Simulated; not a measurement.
Reaction (ligand exchange at the Si–O bond): `C[O][Zn][O][SiH3]` + `OB(O)[TeH]` → `OB(O)[Te][SiH3]` + `C[O][Zn][OH]`

Calculated with an electronic-structure code (gas phase, PBE0-D4/def2-TZVP geometries, no zero-point term in ΔE). CCSD(T)/CBS is the MP2 limit (def2-TZVPP, def2-QZVPP) plus CCSD(T) − MP2 in def2-TZVPP, frozen cores. Functionals use def2-TZVPP. Elements past krypton have def2 core potentials. For Te outer-core shells are correlated without core-valence functions, which leaves a few kJ/mol of doubt a bond. Scalar relativity is left out up to krypton. Each species was taken in one conformer, which may not be the lowest.

Is it downhill or uphill in electronic energy at CCSD(T)/CBS, and by how much? (Best estimate.)

Computed: Uphill: ΔE = +39.2 kJ/mol.

What do these levels give: B97M-V, BHLYP-D4, ωB97X-V, RPA@PBE/def2-TZVPP, CCSD/def2-SVP, HF/def2-QZVPP? (An estimate is asked.)

Computed: B97M-V 46.6, BHLYP-D4 49.7, ωB97X-V 42.3, RPA@PBE/def2-TZVPP 49.6, CCSD/def2-SVP 57.4, HF/def2-QZVPP 75.7 kJ/mol.

Largest T1 diagnostic among the species: 0.017.

Leaving LDA and LC-ωPBE aside and taking each functional with its dispersion term where it has one, the values, not all of them listed here, spread over 30.7 kJ/mol, from PBE-D4 to BHLYP-D4. From BLYP to BHLYP (50 % exact exchange), in def2-TZVPP and without D4, ΔE moves by +14.7 kJ/mol. At CCSD(T), def2-SVP lies +15.7 kJ/mol from the extrapolated value and def2-TZVPP +6.2 kJ/mol.

Wall times of runs on species here (7 to 11 atoms): PBE-D4/def2-TZVPP single point (4 runs), 1.8 to 2.8 s each on 2 to 4 threads, plus one NVIDIA H100 GPU for one of the runs; CCSD(T)/def2-TZVPP single point (2 runs), 1.8 to 3.4 min each on 2 to 4 threads. They ran on various AMD EPYC and Arm Neoverse processors (where recorded). Some hosts and some GPUs were shared with other jobs. The program was a development build.
